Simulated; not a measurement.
Input (SVWN5/def2-TZVPD):

Input:
```yaml
crystal:
  periodic: [false, false, false]
  atoms:
    - {symbol: K, position_ang: [-0.00000000, -0.00000000, -0.77636802]}
    - {symbol: O, position_ang: [0.00000000, 0.00000000, 1.53236270]}
    - {symbol: H, position_ang: [0.00000000, 0.00000000, 2.49209083]}
basis:
  gaussian:
    orbitals: def2-TZVPD
hamiltonian:
  xc: {name: SVWN5}
total_charge: -1
magnetization: {spin_polarized: true, initial_magnetization: 1}
output: {forces: true}
```

End of the output:

```
integrals: 0.02 GiB planned
565 factors; their error is unknown
mean field: 0.21 GiB planned
mean field evaluation 1: about -18263.2182 eV, gradient 9.4e1 eV
mean field evaluation 2: about -18212.6568 eV, gradient 1.8e2 eV
mean field evaluation 4: about -18326.4211 eV, gradient 1.7e1 eV
mean field evaluation 8: about -18328.0983 eV, gradient 1.2e-1 eV
mean field evaluation 16: about -18328.0812 eV, gradient 3.1e-4 eV
mean field evaluation 32: about -18327.2767 eV, gradient 1.5e0 eV
mean field evaluation 64: about -18327.3459 eV, gradient 4.0e-1 eV
mean field evaluation 96: about -18327.2767 eV, gradient 1.5e0 eV
mean field -18328.08121754 eV, -673.5445615250 hartree, gradient 1.6e-5 eV, S^2 0.750120; 12 other end points of the search recorded, 0 dependent functions left out
the calculation of the forces begins
reference -18328.08126292 eV, -673.5445631927 hartree; 15, 14 occupied and 70, 71 virtual orbitals, 565 factors
Total energy: -18328.08126292 eV, -673.5445631927 hartree
Atom 0 at    -0.000000    -0.000000    -0.776368 Å, force     0.000000    -0.000000     0.215691 eV/Å
Atom 1 at     0.000000     0.000000     1.532363 Å, force    -0.000000     0.000000    -0.675601 eV/Å
Atom 2 at     0.000000     0.000000     2.492091 Å, force     0.000000    -0.000000     0.459910 eV/Å
Dipole moment:     0.000000    -0.000000     0.793216 e Å
```
